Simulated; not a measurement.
The gradient vanishes at this geometry of Se2Cl2 (point group C2h).

```xyz
4

Se     0.3167     0.0000    -1.1460
Se    -0.3167     0.0000     1.1460
Cl    -1.7170     0.0000    -1.8555
Cl     1.7170     0.0000     1.8555
```
Charge 0, spin multiplicity 1.

Question: A frequency calculation with PBE0-D3(BJ)/def2-TZVP, restricted as run follows. What does it show?

Answer: First-order saddle, 51i cm⁻¹. Modes (cm⁻¹): 51i, 61, 132, 307, 426, 433. The lowest imaginary mode moves mainly Cl4, Cl3. Stepping along it and relaxing lowers the energy by 0.61 eV: the network is kept, and the end is a twisted (dihedral 87°) chain Cl–Se–Se–Cl, SMILES Cl[Se][Se]Cl (that point against this one: Se–Se 2.23 against 2.38 Å; sorted bond angles differing by up to 12°; Cl–Se–Se–Cl torsions 87° against 180°), and the point group is then C2 (minimum). The finite-difference Hessian keeps the D3 coordination weights fixed.
